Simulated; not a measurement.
Successive ionisation energies (eV) of one element, from differences of total energies of ions in their ground configurations, starting at charge 19: 486.49, 515.29, 544.31, 581.96, 612.39, 643.09, 674.02, 705.13, 878.12, 912.02, 945.92. All-electron calculation, scalar-relativistic Kohn-Sham, PBE, spin-polarised, spherical densities, point nucleus; open shells are filled with parallel spins first (spin-orbit coupling, left out, can overturn this in heavy ions). Program: a radial shooting solver on a logarithmic mesh with Libxc functionals. Which element is it?

Answer. Americium (Z = 95). The first species listed is Am19+ in [Xe] 4f14 5d8, the last Am29+ in [Kr] 4d10 4f14 5s2 5p4.

Cost: 12 timed runs behind this took 0.26 to 2.9 s of wall time each (median 0.29 s), on one thread (processor not recorded).
